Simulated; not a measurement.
Basis sets compared for closo-1,2-C2B6 (C2H8B6). The state is a singlet with charge 0. Geometry PBE-D4/def2-SVP. The program on 4 threads of Intel Xeon on a shared host; times are rough, and most runs start from earlier orbitals.

```tsv
atom	x (Å)	y (Å)	z (Å)
C1	0.253	1.249	-0.539
C2	-0.500	1.090	0.689
B3	-0.551	-1.378	-0.516
B4	0.833	-1.287	0.344
B5	-1.132	0.227	-0.664
B6	1.068	0.372	0.703
B7	0.690	-0.179	-1.092
B8	-0.623	-0.456	1.051
H9	0.465	2.227	-0.985
H10	-0.906	1.938	1.253
H11	-1.127	-2.326	-0.991
H12	1.600	-2.147	0.703
H13	-2.112	0.670	-1.208
H14	1.942	0.937	1.311
H15	1.329	-0.199	-2.117
H16	-1.230	-0.738	2.057
```

LC-ωPBE has ω = 0.4 bohr⁻¹. B3LYP takes the VWN-RPA correlation.

Binding counts from free atoms (C triplet, B doublet, H doublet) in the same basis, without a counterpoise term.

```
             level  functions  energy (Eh)  HOMO (eV)  LUMO (eV)  binding per atom (eV)  wall time
         HF/STO-3G         48    -225.6842      -8.78       4.69                   4.53      1.6 s
          HF/6-31G         88    -228.3348     -10.09       1.73                   3.19      3.6 s
   PBE-D4/def2-SVP        152    -229.6522      -6.34      -2.89                   4.54        6 s
  PBE-D4/def2-TZVP        296    -229.8828      -6.38      -2.93                   4.48       11 s
    B3LYP-D4/6-31G         88    -230.0984      -7.20      -1.93                   4.24      6.5 s
B3LYP-D4/def2-TZVP        296    -230.2521      -7.30      -2.14                   4.31       18 s
  PBE0-D4/def2-SVP        152    -229.7123      -7.49      -2.00                   4.51      8.5 s
 PBE0-D4/def2-TZVP        296    -229.9382      -7.49      -2.02                   4.44       15 s
 LC-ωPBE/def2-TZVP        296    -230.0505     -10.11       0.10                   4.41       17 s
```

Task: Estimate the rows for PBE-D4/def2-TZVPD, PBE0-D4/def2-TZVPD, LC-ωPBE/def2-TZVPD.

Result: 
```csv
level,functions,energy (Eh),HOMO (eV),LUMO (eV),binding per atom (eV),wall time
PBE-D4/def2-TZVPD,368,-229.8835,-6.39,-2.94,4.48,17 s
PBE0-D4/def2-TZVPD,368,-229.9387,-7.49,-2.03,4.44,26 s
LC-ωPBE/def2-TZVPD,368,-230.0511,-10.11,0.09,4.41,28 s
```
